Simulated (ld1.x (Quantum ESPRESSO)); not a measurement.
# Building the TM potential for Pu (Z = 94) (PBEsol, scalar-relativistic).

The input file (ld1.x (Quantum ESPRESSO) 7.5):

```
&input
   title='Pu', zed=94., rel=1, dft='PBESOL', iswitch=3,
   config='[Rn] 5f5.5 6d0.5 7s2 7p0',
   nld=4, rlderiv=4.55, eminld=-2.0, emaxld=5.0, deld=0.02
 /
 &inputp
   pseudotype=2, tm=.true., lloc=0,
   nlcc=.true., rcore=0.70,
   file_pseudopw='Pu.UPF', file_wfcaegen='ae.wfc', file_wfcncgen='nc.wfc', file_beta='beta', file_chi='chi'
 /
4
7P  2  1   0.00   0.00  4.20  4.20  0.0
6D  3  2   0.50   0.00  2.45  2.45  0.0
5F  4  3   5.50   0.00  1.00  1.00  0.0
7S  1  0   2.00   0.00  3.40  3.40  0.0
 &test
   configts(1)='5f5.5 6d0.5 7s2 7p0'
 /
```

Command:

```bash
ld1.x < Pu.in > Pu.out
```

Output (shortened: banner, matrices, multipoles, cross overlaps and the repeated all-electron block are left out):

```
Program LD1 v.7.5
     --------------------------- All-electron run ----------------------------

     Pu
     scalar relativistic calculation

     atomic number is 94.00
     dft =PBESOL   lsd =0 sic =0 latt =0  beta=0.20 tr2=1.0E-14
     Exchange-correlation= PBESOL
                           (   1   4  10   8   0   0   0)
     mesh =1293 r(mesh) = 100.15362 a.u. xmin = -7.00 dx = 0.01250
     1 Ry =  13.60569312 eV, c = 137.03599908

     n l     nl                  e(Ry)          e(Ha)          e(eV)
     1 0     1S 1( 2.00)     -8994.2670     -4497.1335   -122373.2372
     2 0     2S 1( 2.00)     -1695.6384      -847.8192    -23070.3355
     2 1     2P 1( 6.00)     -1396.7313      -698.3657    -19003.4975
     3 0     3S 1( 2.00)      -431.1059      -215.5529     -5865.4945
     3 1     3P 1( 6.00)      -348.6344      -174.3172     -4743.4128
     4 0     4S 1( 2.00)      -111.2375       -55.6188     -1513.4638
     4 1     4P 1( 6.00)       -84.3410       -42.1705     -1147.5173
     3 2     3D 1(10.00)      -279.7605      -139.8802     -3806.3350
     5 0     5S 1( 2.00)       -24.9540       -12.4770      -339.5169
     5 1     5P 1( 6.00)       -16.5413        -8.2707      -225.0561
     4 2     4D 1(10.00)       -58.1967       -29.0983      -791.8061
     6 0     6S 1( 2.00)        -3.7160        -1.8580       -50.5592
     5 2     5D 1(10.00)        -7.9362        -3.9681      -107.9781
     4 3     4F 1(14.00)       -30.7752       -15.3876      -418.7175
     6 1     6P 1( 6.00)        -1.7320        -0.8660       -23.5648
     5 3     5F 1( 5.50)        -0.2604        -0.1302        -3.5434
     6 2     6D 1( 0.50)        -0.1309        -0.0655        -1.7811
     7 0     7S 1( 2.00)        -0.3062        -0.1531        -4.1661
     7 1     7P 1( 0.00)        -0.0759        -0.0380        -1.0333

     final scf error:  3.1E-15 reached in  36 iterations

     Etot =  -59127.816561 Ry,  -29563.908280 Ha, -804474.927160 eV

     Ekin =   70303.497201 Ry,   35151.748600 Ha,  956527.808386 eV
     Encl = -150397.419473 Ry,  -75198.709737 Ha,-2046261.135843 eV
     Eh   =   21933.492366 Ry,   10966.746183 Ha,  298420.366254 eV
     Exc  =    -967.386655 Ry,    -483.693327 Ha,  -13161.965956 eV

     normalization and overlap integrals

     s(1S/1S) =  1.000000  <r> =   0.0132  <r2> =    0.0002  r(max) =   0.0078
     s(2S/2S) =  1.000000  <r> =   0.0554  <r2> =    0.0037  r(max) =   0.0465
     s(2P/2P) =  1.000000  <r> =   0.0520  <r2> =    0.0033  r(max) =   0.0400
     s(3S/3S) =  1.000000  <r> =   0.1431  <r2> =    0.0235  r(max) =   0.1329
     s(3P/3P) =  1.000000  <r> =   0.1479  <r2> =    0.0254  r(max) =   0.1362
     s(4S/4S) =  1.000000  <r> =   0.3092  <r2> =    0.1078  r(max) =   0.2957
     s(4P/4P) =  1.000000  <r> =   0.3342  <r2> =    0.1267  r(max) =   0.3148
     s(3D/3D) =  1.000000  <r> =   0.1347  <r2> =    0.0212  r(max) =   0.1115
     s(5S/5S) =  1.000000  <r> =   0.6387  <r2> =    0.4559  r(max) =   0.6106
     s(5P/5P) =  1.000000  <r> =   0.7207  <r2> =    0.5827  r(max) =   0.6748
     s(4D/4D) =  1.000000  <r> =   0.3463  <r2> =    0.1379  r(max) =   0.3188
     s(6S/6S) =  1.000000  <r> =   1.4094  <r2> =    2.2199  r(max) =   1.2927
     s(5D/5D) =  1.000000  <r> =   0.8425  <r2> =    0.8060  r(max) =   0.7647
     s(4F/4F) =  1.000000  <r> =   0.3405  <r2> =    0.1354  r(max) =   0.2744
     s(6P/6P) =  1.000000  <r> =   1.7618  <r2> =    3.5021  r(max) =   1.5593
     s(5F/5F) =  1.000000  <r> =   1.3850  <r2> =    2.4432  r(max) =   0.9819
     s(6D/6D) =  1.000000  <r> =   3.4047  <r2> =   14.1958  r(max) =   2.3850
     s(7S/7S) =  1.000000  <r> =   4.0066  <r2> =   18.1862  r(max) =   3.4271
     s(7P/7P) =  1.000000  <r> =   6.1454  <r2> =   43.6752  r(max) =   4.9864

     ------------------------ End of All-electron run ------------------------

     --------------------- Generating NC pseudopotential ---------------------

      Generating local pot.: lloc=0, matching radius rcloc =   3.4000

      Computing core charge for nlcc:

       r > 0.70 : true rho core
       r < 0.70 : rho core = a sin(br)/r    a=  70.17  b=   3.28

      Integrated core pseudo-charge :  33.62

      Wfc   7P  rcut= 4.186  Using Troullier-Martins method

      Wfc   6D  rcut= 2.476  Using Troullier-Martins method

      Wfc   5F  rcut= 1.007  Using Troullier-Martins method

     ------------------- End of pseudopotential generation -------------------

     Computing logarithmic derivative in   4.54022
     Computing logarithmic derivative in   4.54022
     Computing the partial wave expansion
       no projector for channel:   0
     R is outside the sphere for l=    1 j= 0.00
     R is outside the sphere for l=    2 j= 0.00
     R is outside the sphere for l=    3 j= 0.00

     ---------------------- Testing the pseudopotential ----------------------

     Pu
     scalar relativistic calculation

     atomic number is 94.00   valence charge is  8.00
     dft =PBESOL   lsd =0 sic =0 latt =0  beta=0.20 tr2=1.0E-14
     mesh =1293 r(mesh) = 100.15362 xmin = -7.00 dx = 0.01250

     n l     nl             e AE (Ry)        e PS (Ry)    De AE-PS (Ry)
     4 3     5F   1( 5.50)       -0.26044       -0.26010       -0.00033
     3 2     6D   1( 0.50)       -0.13091       -0.13090       -0.00000
     1 0     7S   1( 2.00)       -0.30620       -0.30620        0.00000
     2 1     7P   1( 0.00)       -0.07595       -0.07595       -0.00000

     eps = 8.2E-15  iter =  9

     Etot =  -59127.816561 Ry,  -29563.908280 Ha, -804474.927160 eV
     Etotps =  -113.640074 Ry,     -56.820037 Ha,   -1546.151968 eV

     Ekin =      71.787040 Ry,      35.893520 Ha,     976.712432 eV
     Encl =     -40.437579 Ry,     -20.218790 Ha,    -550.181294 eV
     Ehrt =      29.519041 Ry,      14.759520 Ha,     401.627008 eV
     Ecxc =     -95.137264 Ry,     -47.568632 Ha,   -1294.408425 eV
     (Ecc =     -82.576112 Ry,     -41.288056 Ha,   -1123.505233 eV)
     Epseu=     -79.371310 Ry,     -39.685655 Ha,   -1079.901688 eV

     ---------------------- End of pseudopotential test ----------------------
```

Generation and configuration tests took about 2.8 s on one core of a shared server CPU.

Transferability test of the new file with ld1.x, input:

```
&input
   title='Pu', zed=94., rel=1, dft='PBESOL', iswitch=2,
   config='[Rn] 5f5.5 6d0.5 7s2 7p0'
 /
 &test
   file_pseudo='Pu.UPF', nconf=8,
   configts(1)='5f5.5 6d0.5 7s2 7p0',
   configts(2)='5f6 6d0 7s2 7p0',
   configts(3)='5f6 6d0 7s1 7p0',
   configts(4)='5f6 6d0 7s0 7p0',
   configts(5)='5f4 6d0 7s0 7p0',
   configts(6)='5f6 6d0 7s0 7p2',
   configts(7)='5f6 6d1 7s1 7p0',
   configts(8)='5f5 6d0 7s2 7p0'
 /
```

```bash
ld1.x < Pu.test.in > Pu.test.out
```

Pseudopotential blocks of its output, shortened (energy terms left out; the distinct warnings before each block abridged to one line each):

```
     ---------------------- Testing the pseudopotential ----------------------

     n l     nl             e AE (Ry)        e PS (Ry)    De AE-PS (Ry)
     4 3     5F   1( 5.50)       -0.26044       -0.26010       -0.00033
     3 2     6D   1( 0.50)       -0.13091       -0.13090       -0.00000
     1 0     7S   1( 2.00)       -0.30620       -0.30620        0.00000
     2 1     7P   1( 0.00)       -0.07595       -0.07595       -0.00000

     eps = 2.8E-15  iter =  9

     Etot =  -59127.816561 Ry,  -29563.908280 Ha, -804474.927160 eV
     Etotps =  -113.640074 Ry,     -56.820037 Ha,   -1546.151969 eV

     ---------------------- End of pseudopotential test ----------------------

          ---------------------- Testing the pseudopotential ----------------------

     n l     nl             e AE (Ry)        e PS (Ry)    De AE-PS (Ry)
     4 3     5F   1( 6.00)       -0.14679       -0.10894       -0.03785  !
     3 2     6D   1( 0.00)       -0.09846       -0.09661       -0.00186
     1 0     7S   1( 2.00)       -0.28542       -0.28825        0.00283
     2 1     7P   1( 0.00)       -0.06868       -0.07117        0.00249

     eps = 5.5E-16  iter = 14

     Etot =  -59127.862220 Ry,  -29563.931110 Ha, -804475.548391 eV
     Etotps =  -113.674466 Ry,     -56.837233 Ha,   -1546.619897 eV
     dEtot_ae =      -0.045660 Ry
     dEtot_ps =      -0.034392 Ry,   Delta E=      -0.011268 Ry

     ---------------------- End of pseudopotential test ----------------------

          Warning: n=4, l=3 expected 0 nodes, found 1
     ---------------------- Testing the pseudopotential ----------------------

     n l     nl             e AE (Ry)        e PS (Ry)    De AE-PS (Ry)
     4 3     5F   1( 6.00)       -0.59880       -0.55236       -0.04644  !
     3 2     6D   1( 0.00)       -0.50167       -0.49879       -0.00289
     1 0     7S   1( 1.00)       -0.65646       -0.66052        0.00405
     2 1     7P   1( 0.00)       -0.36812       -0.37240        0.00428

     eps = 3.6E-15  iter =  9

     Etot =  -59127.395145 Ry,  -29563.697573 Ha, -804469.193510 eV
     Etotps =  -113.203740 Ry,     -56.601870 Ha,   -1540.215350 eV
     dEtot_ae =       0.421416 Ry
     dEtot_ps =       0.436333 Ry,   Delta E=      -0.014918 Ry

     ---------------------- End of pseudopotential test ----------------------

          ---------------------- Testing the pseudopotential ----------------------

     n l     nl             e AE (Ry)        e PS (Ry)    De AE-PS (Ry)
     4 3     5F   1( 6.00)       -1.11927       -1.07287       -0.04640  !
     3 2     6D   1( 0.00)       -0.96226       -0.96369        0.00142
     1 0     7S   1( 0.00)       -1.06245       -1.07242        0.00997  !
     2 1     7P   1( 0.00)       -0.70214       -0.71347        0.01132  !

     eps = 6.0E-16  iter =  9

     Etot =  -59126.538977 Ry,  -29563.269488 Ha, -804457.544744 eV
     Etotps =  -112.340601 Ry,     -56.170300 Ha,   -1528.471737 eV
     dEtot_ae =       1.277584 Ry
     dEtot_ps =       1.299473 Ry,   Delta E=      -0.021889 Ry

     ---------------------- End of pseudopotential test ----------------------

          ---------------------- Testing the pseudopotential ----------------------

     n l     nl             e AE (Ry)        e PS (Ry)    De AE-PS (Ry)
     4 3     5F   1( 4.00)       -3.17112       -3.47668        0.30556  !
     3 2     6D   1( 0.00)       -2.46465       -2.56859        0.10394  !
     1 0     7S   1( 0.00)       -2.30018       -2.37904        0.07886  !
     2 1     7P   1( 0.00)       -1.74077       -1.82365        0.08288  !

     eps = 1.9E-18  iter =  7

     Etot =  -59122.321869 Ry,  -29561.160934 Ha, -804400.168067 eV
     Etotps =  -107.895911 Ry,     -53.947955 Ha,   -1467.998653 eV
     dEtot_ae =       5.494692 Ry
     dEtot_ps =       5.744163 Ry,   Delta E=      -0.249471 Ry

     ---------------------- End of pseudopotential test ----------------------

          ---------------------- Testing the pseudopotential ----------------------

     n l     nl             e AE (Ry)        e PS (Ry)    De AE-PS (Ry)
     4 3     5F   1( 6.00)       -0.35833       -0.31931       -0.03902  !
     3 2     6D   1( 0.00)       -0.25333       -0.25249       -0.00084
     1 0     7S   1( 0.00)       -0.40910       -0.41280        0.00370
     2 1     7P   1( 2.00)       -0.16386       -0.16452        0.00066

     eps = 6.3E-15  iter = 20

     Etot =  -59127.400799 Ry,  -29563.700400 Ha, -804469.270437 eV
     Etotps =  -113.209642 Ry,     -56.604821 Ha,   -1540.295647 eV
     dEtot_ae =       0.415761 Ry
     dEtot_ps =       0.430432 Ry,   Delta E=      -0.014670 Ry

     ---------------------- End of pseudopotential test ----------------------

          ---------------------- Testing the pseudopotential ----------------------

     n l     nl             e AE (Ry)        e PS (Ry)    De AE-PS (Ry)
     4 3     5F   1( 6.00)       -0.11241       -0.07187       -0.04054  !
     3 2     6D   1( 1.00)       -0.08174       -0.08224        0.00050
     1 0     7S   1( 1.00)       -0.27246       -0.27814        0.00569  !
     2 1     7P   1( 0.00)       -0.06768       -0.07217        0.00448

     eps = 8.5E-15  iter = 20

     Etot =  -59127.673283 Ry,  -29563.836641 Ha, -804472.977764 eV
     Etotps =  -113.480414 Ry,     -56.740207 Ha,   -1543.979688 eV
     dEtot_ae =       0.143278 Ry
     dEtot_ps =       0.159660 Ry,   Delta E=      -0.016382 Ry

     ---------------------- End of pseudopotential test ----------------------

          ---------------------- Testing the pseudopotential ----------------------

     n l     nl             e AE (Ry)        e PS (Ry)    De AE-PS (Ry)
     4 3     5F   1( 5.00)       -0.93915       -1.01660        0.07745  !
     3 2     6D   1( 0.00)       -0.64669       -0.66183        0.01515  !
     1 0     7S   1( 2.00)       -0.75533       -0.75730        0.00197
     2 1     7P   1( 0.00)       -0.42590       -0.42274       -0.00316

     eps = 4.1E-15  iter = 10

     Etot =  -59127.333414 Ry,  -29563.666707 Ha, -804468.353614 eV
     Etotps =  -113.137646 Ry,     -56.568823 Ha,   -1539.316096 eV
     dEtot_ae =       0.483147 Ry
     dEtot_ps =       0.502427 Ry,   Delta E=      -0.019281 Ry

     ---------------------- End of pseudopotential test ----------------------
```
